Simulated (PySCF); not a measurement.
Telling isomers of C8H14Si apart by NMR

How the numbers were obtained: coordinates at the GFN2-xTB level, shielding tensors at PBE0/pcSseg-1 (GIAO), in PySCF 2.14.0 with density-fitted response routines (one conformer, non-relativistic Hamiltonian, no solvent, fast rotation and ring inversion assumed for equivalent nuclei).

Referencing at the same level of theory: 1H (σref 31.72) and 13C (σref 186.93) against TMS. Where no couplings were computed, multiplicities follow the n + 1 count of equivalent neighbours, and m marks all less simple cases (inequivalent or close neighbours, rings, F or P nearby). Shifts are as computed. Against solution values, carbons near 30 ppm lie about +3 ppm off and those near 130 ppm about +5 ppm. Of 1211 compounds with measured shifts, 218 miss one by over three times the rms of a fit or turn the order of signals round; such compounds aren't used in these exercises.

(1) Tabulate the signals of `C=C[C@@H]1[SiH2]C[C@H]1C(=C)C`, `CC#C/C=C(\[SiH3])C(C)C`, `CC1=C[C@@H]1[C@@]1(C)CC[SiH2]1`, `C=C/C=C(\C)C[SiH2]C=C` and their relative energies.

(2) What is the quickest way to tell CC1=C[C@@H]1[C@@]1(C)CC[SiH2]1 from C=C/C=C(\C)C[SiH2]C=C?

(3) What is the quickest way to tell CC#C/C=C(\[SiH3])C(C)C from CC1=C[C@@H]1[C@@]1(C)CC[SiH2]1?

(4) What is the quickest way to tell C=C[C@@H]1[SiH2]C[C@H]1C(=C)C from CC#C/C=C(\[SiH3])C(C)C?

## Answers

(1) 
```tsv
SMILES	carbon types	δC	δH	E rel. (kcal/mol)
C=C[C@@H]1[SiH2]C[C@H]1C(=C)C	1×C 3×CH 3×CH2 1×CH3	171.0, 151.7, 115.5, 113.8, 49.1, 47.5, 29.5, 16.9	6.33 (m, 1H), 5.35 (m, 1H), 5.33 (m, 1H), 4.94 (m, 1H), 4.94 (m, 1H), 4.87 (m, 1H), 4.51 (m, 1H), 2.68 (m, 1H), 2.49 (m, 1H), 1.98 (s, 3H), 1.94 (m, 1H), 1.41 (m, 1H)	6.9
CC#C/C=C(\[SiH3])C(C)C	3×C 2×CH 3×CH3	163.7, 128.5, 103.6, 86.6, 36.9, 25.1, 6.1	6.49 (s, 1H), 4.27 (s, 3H), 2.31 (sept, 1H), 2.24 (s, 3H), 1.10 (d, 6H)	15.5
CC1=C[C@@H]1[C@@]1(C)CC[SiH2]1	2×C 2×CH 2×CH2 2×CH3	139.6, 118.3, 46.7, 36.6, 32.8, 29.1, 15.7, 0.8	6.97 (d, 1H), 4.29 (m, 1H), 4.12 (m, 1H), 2.48 (s, 3H), 2.28 (m, 1H), 1.95 (m, 1H), 1.42 (m, 1H), 1.30 (s, 3H), 1.29 (m, 1H), 1.17 (m, 1H)	30.4
C=C/C=C(\C)C[SiH2]C=C	1×C 3×CH 3×CH2 1×CH3	144.6, 143.0, 140.4, 139.7, 133.4, 120.4, 30.4, 20.4	6.89 (m, 1H), 6.51 (m, 1H), 6.41 (m, 1H), 6.23 (m, 1H), 6.12 (d, 1H), 5.35 (m, 1H), 5.28 (m, 1H), 4.41 (m, 2H), 2.02 (s, 3H), 1.92 (t, 2H)	0.0
```

Energies are electronic energies at PBE0/pcSseg-1 on these geometries, without zero-point or thermal terms, each for the one conformer computed, which needn't be the lowest.

(2) Both give the same number of carbon signals, but DEPT or the intensities differ. The first has a fully substituted sp3 carbon bonded to Si (C) at 46.7 ppm, the second a terminal =CH2 carbon at 143.0 ppm. Their most deshielded carbons lie at 139.6 and 144.6 ppm.

(3) Count the carbon signals: 7 against 8. The first has an alkyne carbon (C) at 86.6 ppm, the second an sp3 CH2 in a ring at 36.6 ppm. Their most deshielded carbons lie at 163.7 and 139.6 ppm. In the proton spectra the most deshielded non-exchanging signals are 6.49 (s, 1H) and 6.97 (d, 1H).

(4) Count the carbon signals: 8 against 7. The first has a terminal =CH2 carbon at 115.5 ppm, the second an alkyne carbon (C) at 103.6 ppm. Their most deshielded carbons lie at 171.0 and 163.7 ppm.

Run times: 4 timed runs behind this (PBE0/pcSseg-1 NMR shielding; inputs of 23 atoms) took 38 s to 2.4 min of wall time each, on one thread of various Arm Neoverse and Intel Xeon processors. The hosts were shared with other jobs, which can slow a run.
